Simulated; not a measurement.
Es5+, configuration [Rn] 5f8. Calculated with a radial shooting solver on a logarithmic mesh with Libxc functionals: non-relativistic Kohn-Sham, PBE, spin-unpolarised, spherical densities, point nucleus; relativity is left out, which matters for an element this heavy.

Radial electron density D(r) = 4 pi r^2 rho(r):

r (bohr)   D(r) (e/bohr)
0.0006773          3.540
0.0007885          4.693
0.0009107          6.110
0.001052           7.925
0.001215           10.23
0.001403           13.15
0.001633           17.03
0.001886           21.61
0.002178           27.20
0.002515           33.94
0.002905           41.92
0.003382           51.71
0.003906           62.22
0.004511           73.70
0.005209           85.75
0.006064           98.41
0.007004           109.5
0.008088           118.8
0.009341           125.4
0.01079            128.7
0.01256            128.4
0.0145             125.6
0.01675            122.0
0.01934            120.2
0.02234            122.9
0.02601            132.6
0.03004            147.8
0.03469            165.4
0.04006            180.2
0.04627            186.8
0.05386            182.6
0.0622             171.8
0.07184            162.8
0.08296            163.2
0.09581            173.3
0.1115             183.9
0.1288             180.8
0.1488             161.4
0.1718             137.5
0.1984             126.2
0.231              132.9
0.2668             141.3
0.3081             131.9
0.3558             102.4
0.4109             69.60
0.4784             50.58
0.5525             48.65
0.6381             50.08
0.7369             45.20
0.8578             34.05
0.9907             23.90
1.144              17.35
1.321              13.42
1.526              10.08
1.777              6.449
2.052              3.454
2.369              1.474
2.736             0.4898
3.16              0.1225
3.679            0.01977
4.249           0.002379
4.907          0.0001863

D(r) has 5 maxima, at r = 0.0115, 0.0470, 0.117, 0.271, 0.628 bohr, and minima at 0.0193, 0.0766, 0.202, 0.527 bohr, inside which lie 1.90, 11.36, 31.28, 62.31 electrons.

The run behind this needed 0.13 s of wall time on one thread (processor not recorded).
